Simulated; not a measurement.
The numbers below are computed, except where a source is named.
Q: The radon ion Rn+, 85 electrons, occupied as [Hg] 6p5 (the NIST ground configuration). Code: a radial shooting solver on a logarithmic mesh with Libxc functionals. Model: scalar-relativistic Kohn-Sham, LDA (Slater exchange, Perdew-Wang correlation), spin-polarised, spherical densities, finite nucleus; open shells are filled with parallel spins first (spin-orbit coupling, left out, can overturn this in heavy ions); Fermi nuclear charge, rms radius 5.6915 fm. Some entries of the table are withheld. Estimate them.

| orbital | occ. | eigenvalue (hartree) | r(max) (bohr) | <r> (bohr) |
|---|---|---|---|---|
| 1s up | 1 | -3619.304 | 0.009136 | 0.01505 |
| 1s down | 1 | -3619.303 | 0.009136 | 0.01505 |
| 2s up | 1 | -659.4762 | 0.05346 | 0.06330 |
| 2s down | 1 | -659.4758 | 0.05346 | 0.06330 |
| 2p up | 3 | -559.7579 | 0.04491 | 0.05801 |
| 2p down | 3 | -559.7572 | 0.04491 | 0.05801 |
| 3s up | 1 | -161.9945 | 0.1509 | 0.1633 |
| 3s down | 1 | -161.9940 | 0.1509 | 0.1633 |
| 3p up | 3 | -133.7845 | 0.1520 | 0.1660 |
| 3p down | 3 | -133.7839 | 0.1520 | 0.1660 |
| 3d up | 5 | -106.6392 | 0.1239 | 0.1506 |
| 3d down | 5 | -106.6386 | 0.1239 | 0.1506 |
| 4s up | 1 | -38.85108 | 0.3376 | 0.3570 |
| 4s down | 1 | -38.85019 | 0.3376 | 0.3570 |
| 4p up | 3 | -29.60784 | 0.3578 | 0.3819 |
| 4p down | 3 | -29.60689 | 0.3578 | 0.3819 |
| 4d up | 5 | -19.42816 | 0.3623 | 0.3990 |
| 4d down | 5 | -19.42711 | 0.3623 | 0.3990 |
| 4f up | 7 | -8.32478 | 0.3203 | 0.4072 |
| 4f down | 7 | -8.32366 | 0.3203 | 0.4072 |
| 5s up | 1 | -7.75708 | 0.7191 | 0.7684 |
| 5s down | 1 | -7.75471 | 0.7191 | 0.7683 |
| 5p up | 3 | -5.04652 | 0.8001 | 0.8704 |
| 5p down | 3 | -5.04383 | 0.8001 | 0.8701 |
| 5d up | 5 | -2.05220 | 0.9354 | 1.077 |
| 5d down | 5 | -2.04703 | 0.9351 | 1.075 |
| 6s up | 1 | -1.14997 | (1) | 1.834 |
| 6s down | 1 | -1.13165 | (2) | 1.831 |
| 6p up | 3 | -0.60294 | 2.018 | 2.340 |
| 6p down | 2 | -0.58331 | 2.016 | 2.349 |

A: 
(1) 6s up r(max) (bohr): 1.637
(2) 6s down r(max) (bohr): 1.633

The run behind this needed 1.9 s of wall time on one thread (processor not recorded).
